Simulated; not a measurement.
Reactions of CH4F2OSi, SMILES `OC[SiH](F)F`.

Calculated with an electronic-structure code (gas phase, PBE0-D4/def2-TZVP geometries, no zero-point term in ΔE). CCSD(T)/CBS is the MP2 limit (def2-TZVPP, def2-QZVPP) plus CCSD(T) − MP2 in def2-TZVPP, frozen cores. This one scheme is used for every species, atoms too. Functionals use def2-TZVPP. No spin–orbit coupling; open shells (•) take unrestricted orbitals. Spin–orbit coupling would lower the free atoms: a little for C, F, O, Si. One conformer a species, not always the lowest.

```csv
reaction,ωB97M-V (kJ/mol),CCSD(T)/CBS(def2) (kJ/mol)
`OC[SiH](F)F` + H₂S → `OC[SiH](F)S` + H–F,82,79
`OC[SiH](F)F` + H₂O → `OC[SiH](O)F` + H–F,35,34
`OC[SiH](F)F` → C• + 2 F• + 4 H• + O• + Si•,3518,3528
`OC[SiH](F)F` + `C=C=N` → `C=C=N[SiH](F)F` + CH₃OH,-87,-91
```

Largest T1 diagnostic: 0.015, for `C=C=N`.

Wall times of runs on species here: MP2/def2-QZVPP single point (4 runs), 11 to 20 s each. They ran on 4 threads of Arm Neoverse V1 or Arm Neoverse V2. Shared hosts; development build.
